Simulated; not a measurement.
A set of 12 reactions (substitution), with CCSD(T)/CBS values in kJ/mol:

```json
{"reaction": "`F[C@@H]([SiH3])[C@@H](F)Cl` + H–F → `FC(F)[SiH3]` + `FCCl`", "ΔE": "43.3"}
{"reaction": "`F[CH2][SnH3]` + HCl → `Cl[CH2][SnH3]` + H–F", "ΔE": "-44.5"}
{"reaction": "`C=CCC` + NH₃ → `C=CCN` + CH₄", "ΔE": "35.8"}
{"reaction": "`C[SiH2]N[SiH3]` + `B[SiH2]O` → `B[SiH2]OC` + `[SiH3]N[SiH3]`", "ΔE": "99.6"}
{"reaction": "`C#CC(=C)C` + H₂Te → `C=C(C)[TeH]` + `C#C`", "ΔE": "21.8"}
{"reaction": "`CC[SiH](O)[SiH3]` + `C[SeH]` → `CC[Se]C` + `O[SiH2][SiH3]`", "ΔE": "34.1"}
{"reaction": "`F[CH2][AlH][F]` + CH₃OH → `CO[CH2][AlH][F]` + H–F", "ΔE": "-22.9"}
{"reaction": "`CCCCCCCO` + CH₃SH → `CSCO` + `CCCCCC`", "ΔE": "-5.0"}
{"reaction": "`N#CCCCCC#N` + CH₃OH → `COCCC#N` + `CCC#N`", "ΔE": "40.8"}
{"reaction": "`N=C=CC(=N)O` + CH₃OH → `COC=C=N` + `N=CO`", "ΔE": "79.4"}
{"reaction": "`CC(N)[SiH2]N` + `C[NH][SnH2][OH]` → `C[NH][SnH2][O]C` + `NC[SiH2]N`", "ΔE": "63.6"}
{"reaction": "`CCC` + `NC(=O)[SiH2]Cl` → `CNC(=O)[SiH2]Cl` + `CC`", "ΔE": "18.9"}
```

Isolated molecules relaxed with PBE0-D4/def2-TZVP; ΔE leaves out vibrations. CBS: MP2 limit from def2 TZ/QZ plus the TZ coupled-cluster correction, frozen cores. This one scheme is used for every species. Functionals use def2-TZVPP. B3LYP here is the variant with VWN-RPA as its local correlation; programs differ in this. Elements past krypton have def2 core potentials. For Se, Sn, Te outer-core shells are correlated without core-valence functions, which leaves a few kJ/mol of doubt a bond. Scalar relativity is left out up to krypton. One conformer a species, not always the lowest.

Give the mean, mean absolute and largest difference (level minus CCSD(T)/CBS, kJ/mol) for: PBE-D4, B3LYP-D4, ωB97M-V, B2PLYP, r2SCAN, PBE0, B3LYP, SCS-MP2/def2-TZVPP, CCSD/def2-TZVPP, CCSD(T)/def2-TZVPP, MP2/def2-QZVPP, SCS-MP2/def2-QZVPP, HF/CBS(def2), MP2/CBS(def2). (Best estimate.)

The calculation gave: 
| level | mean | mean absolute | largest |
| --- | --- | --- | --- |
| PBE-D4 | -1.4 | 6.5 | -14.3 |
| B3LYP-D4 | -1.9 | 8.2 | -16.6 |
| ωB97M-V | 0.4 | 5.0 | 11.9 |
| B2PLYP | -1.2 | 6.5 | -17.3 |
| r2SCAN | 0.3 | 7.1 | -16.1 |
| PBE0 | 0.3 | 6.3 | 18.4 |
| B3LYP | -1.9 | 11.1 | -28.6 |
| SCS-MP2/def2-TZVPP | -1.0 | 2.5 | -5.8 |
| CCSD/def2-TZVPP | 0.1 | 4.3 | 9.0 |
| CCSD(T)/def2-TZVPP | -0.4 | 2.7 | 6.4 |
| MP2/def2-QZVPP | 0.9 | 4.8 | 9.5 |
| SCS-MP2/def2-QZVPP | -0.7 | 1.4 | -4.0 |
| HF/CBS(def2) | -1.5 | 14.0 | -34.2 |
| MP2/CBS(def2) | 1.1 | 5.9 | -11.8 |

The largest T1 diagnostic in the set is 0.015, for `N=C=CC(=N)O` (customary mark 0.02).

CCSD(T)/CBS is a level of theory with its own doubt, and the functionals carry their triple-zeta basis error, so these figures describe this set and don't rank the functionals.

Wall times of runs on species here (2 to 24 atoms): PBE-D4/def2-TZVPP single point (44 runs), 0.2 to 7.5 s each on 2 to 4 threads, plus one NVIDIA H100 GPU for 6 of the runs; B97M-V/def2-TZVPP single point (32 runs), 0.45 to 11 s each on 2 to 4 threads, plus one NVIDIA H100 GPU for 2 of the runs; MP2/def2-QZVPP single point (32 runs), 4.1 to 37 s each on 2 to 4 threads, plus one NVIDIA H100 GPU for 6 of the runs; PBE0-D4/def2-TZVP vibrational analysis (31 runs), 1.2 s to 4.1 min each on 2 to 4 threads, plus one NVIDIA H100 GPU for one of the runs. They ran on various AMD EPYC, Arm Neoverse and Intel Xeon processors (where recorded). Some hosts and some GPUs were shared with other jobs. The program was a development build.
